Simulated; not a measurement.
Species: Db+. Configuration: [Rn] 5f14 6d3 7s1 (not the ground configuration).

Calculated with a radial shooting solver on a logarithmic mesh with Libxc functionals: Dirac Kohn-Sham, PBEsol, spin-unpolarised, spherical densities, point nucleus; open shells fill j = l - 1/2 first.

Energy parts (eV):
total: -1082565.13
kinetic: 1466276.42
electron-nucleus: -2925663.26
Hartree: 393395.78
exchange-correlation: -16574.07

Orbitals (lengths in bohr, moments of r in powers of bohr; r(90%) holds 90 % of the orbital's charge):
orbital  occ.  eigenvalue (eV)      <r^2>       <r^4>   <1/r>  r(90%)
1s1/2       2        -161771.1  0.0001743   9.209e-08   161.9  0.0208
2s1/2       2        -31878.24   0.002511  0.00001158   42.30  0.0727
2p1/2       2        -30832.81   0.001672   6.333e-06   42.03  0.0621
2p3/2       4        -23243.23   0.002826  0.00001577   26.61  0.0784
3s1/2       2        -8376.571    0.01644   0.0004142   15.01   0.177
3p1/2       2        -7908.454    0.01456   0.0003429   14.85   0.169
3p3/2       4        -6099.913    0.02057   0.0006630   10.74   0.199
3d3/2       4        -5412.750    0.01517   0.0004051   10.65   0.177
3d5/2       6        -5081.029    0.01672   0.0004825   9.959   0.185
4s1/2       2        -2300.609    0.07446    0.007933   6.407   0.368
4p1/2       2        -2083.347    0.07314    0.007833   6.273   0.367
4p3/2       4        -1581.642    0.09810     0.01393   4.870   0.424
4d3/2       4        -1254.356    0.09438     0.01358   4.702   0.423
4d5/2       6        -1168.510     0.1017     0.01570   4.458   0.438
4f5/2       6        -737.3327    0.08964     0.01375   4.232   0.425
4f7/2       8        -712.8151    0.09295     0.01472   4.141   0.433
5s1/2       2        -556.4243     0.2968      0.1228   2.930   0.726
5p1/2       2        -464.5777     0.3136      0.1392   2.808   0.750
5p3/2       4        -328.6605     0.4207      0.2511   2.264   0.869
5d3/2       4        -198.2307     0.4944      0.3640   2.049   0.956
5d5/2       6        -178.5106     0.5363      0.4296   1.948   0.996
6s1/2       2         -90.2945      1.380       2.731   1.233    1.58
6p1/2       2         -61.4005      1.678       4.175   1.106    1.76
6p3/2       4         -38.7425      2.515       9.586  0.8682    2.16
5f5/2       6         -31.3635     0.9468       1.732   1.484    1.39
5f7/2       8         -28.0355      1.009       2.004   1.439    1.43
7s1/2       1         -12.6036      9.794       144.3  0.4273    4.28
6d3/2       3         -10.1767      6.096       68.06  0.5658    3.54
6d5/2       0          -8.9399      7.114       93.22  0.5220    3.83

The highest occupied level is 6d3/2 at -10.177 eV. Summed over all electrons, <r^2> = 69.39 bohr^2, which gives a Langevin (diamagnetic) susceptibility term of -55 x 10^-6 cm^3/mol.

Time and hardware: the calculation behind this took 0.23 s (wall time) on one thread (processor not recorded).
